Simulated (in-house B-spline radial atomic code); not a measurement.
**The nobelium ion No⁵⁷⁺: [Kr] 4d9**

Method: Dirac-Kohn-Sham LDA PW92, spherical fractional occupations, Fermi nucleus of rms radius 5.89892 fm. Calculated with an all-electron radial atomic-structure program (B-spline basis).

Effective charges: Z_r = [3n² - l(l+1)]/(2<r>) from the radius, Z_e = n√(-2ε) from the energy, and Slater's rules. Values are occupation-weighted means over j. An effective charge above Z reflects the relativistic contraction of the inner shells.

```tsv
shell	electrons	ε (eV)	<r> (bohr)	Z_r	Z_e	Slater
1s	2	-152430	0.01163	128.97	105.85	101.70
2s	2	-32119	0.04786	125.35	97.17	97.85
2p	6	-26922	0.04584	109.08	88.97	97.85
3s	2	-10570	0.1245	108.42	83.62	90.75
3p	6	-9123.5	0.1294	96.60	77.69	90.75
3d	10	-7797.3	0.12	87.49	71.82	80.85
4s	2	-4742.1	0.2544	94.33	74.68	74.25
4p	6	-4218.8	0.2699	85.22	70.44	74.25
4d	9	-3709	0.2724	77.09	66.04	63.20
```

The least bound orbital is 4d5/2 at -3670 eV, while the most diffuse is 4p3/2 (<r> = 0.2802 bohr against 0.2757 bohr): energy order and size order differ.

Spin-orbit splittings of the orbital energies (j = l + 1/2 above j = l - 1/2 when positive): 2p 6481 eV, 3p 1562 eV, 3d 296.9 eV, 4p 506.6 eV, 4d 96.55 eV.

For the 1s electron the small component carries 16.3 % of the norm, the zero-frequency Breit interaction raises the level by 738.2 eV, self-energy by 540.7 eV, and vacuum polarisation lowers it by 159.1 eV.

Run time: the calculation behind this took 0.75 s (wall time) on one thread (processor not recorded).
